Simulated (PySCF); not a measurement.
Structure elucidation problem

An unknown has the formula C5H4FN. Its calculated NMR data are:

$^{1}$H NMR (400 MHz, computed): δ 8.54 (ddd, J = 5.9, 2.0, 1.9 Hz, 1H), 7.93 (m, 1H), 7.24 (ddd, J = 8.5, 5.9, 2.4 Hz, 1H), 6.99 (dd, J = 9.7, 4.3 Hz, 1H).

$^{13}$C{$^{1}$H} NMR (computed): δ 174.1 (C, d, J = 302.7 Hz), 156.8 (CH, d, J = 14.9 Hz), 147.1 (CH, d, J = 5.8 Hz), 125.7 (CH), 114.6 (CH, d, J = 37.6 Hz).

Method: B97-2/pcSseg-2 with gauge-including orbitals, J couplings at B3LYP/pcJ-2 (spin–dipole term only in couplings to heteroatoms), PBE0-D3(BJ)/def2-TZVP structure, in PySCF (no relativistic terms, single conformer, in vacuum).

δ = σ(ref) − σ, references computed at the same level: TMS for $^{1}$H (σ = 31.64 ppm) and $^{13}$C (σ = 185.38 ppm).

**Question.** Which candidate is it?
A. Fc1ccccn1
B. Fc1cccnc1
C. Fc1ccncc1

**Answer.** A. 

The formula gives 4 degrees of unsaturation (1 ring in the answer). 5 carbon signals for 5 carbons: no two carbons are equivalent. Carbon types of the structure: 1 × C, 4 × CH, which accounts for all hydrogens. δC 174.1: aromatic carbon bearing fluorine; σ withdrawal by the attached heteroatom moves it downfield of the ring CH carbons. δC 156.8: aromatic CH next to a ring nitrogen; the adjacent pyridine-type nitrogen withdraws density from it. δC 147.1, 125.7, 114.6: aromatic CH. δH 8.54: hydrogen on an aromatic CH next to a ring nitrogen; ring current plus the neighbouring ring nitrogen. δH 7.93, 7.24, 6.99: hydrogen on an aromatic CH; it sits in the deshielding region of the aromatic ring current. The protons at 7.24 and 8.54 share a coupling of 5.9 Hz (vicinal, an ortho-type coupling).

The others: Fc1cccnc1 has carbons computed at 169.2, 152.8, 146.3, 129.7, 127.9; Fc1ccncc1 would give 3 carbon signals, not 5.

C–F couplings over four or more bonds (about 3 Hz to the para carbon of a fluoroarene) are left out. Common functionals overestimate the size of one-bond C–F couplings by tens of Hz; these are unscaled. Multiplet labels drop couplings under 1 Hz and merge nearly equal ones. Shifts are as computed. Against solution values, carbons near 30 ppm lie about +3 ppm off and those near 130 ppm about +7 ppm. Of 1211 compounds with measured shifts, 218 miss one by over three times the rms of a fit or turn the order of signals round; such compounds aren't used in these exercises.

Wall-clock times with 11 atoms in the input: B97-2/pcSseg-2 NMR shielding (3 runs), 26 to 96 s each on 1 to 2 threads; B3LYP/pcJ-2 indirect spin-spin coupling, 2.5 min on 2 threads. They ran on various Arm Neoverse and Intel Xeon processors. This isn't a like-for-like benchmark. The hosts were shared, so the times are rough.
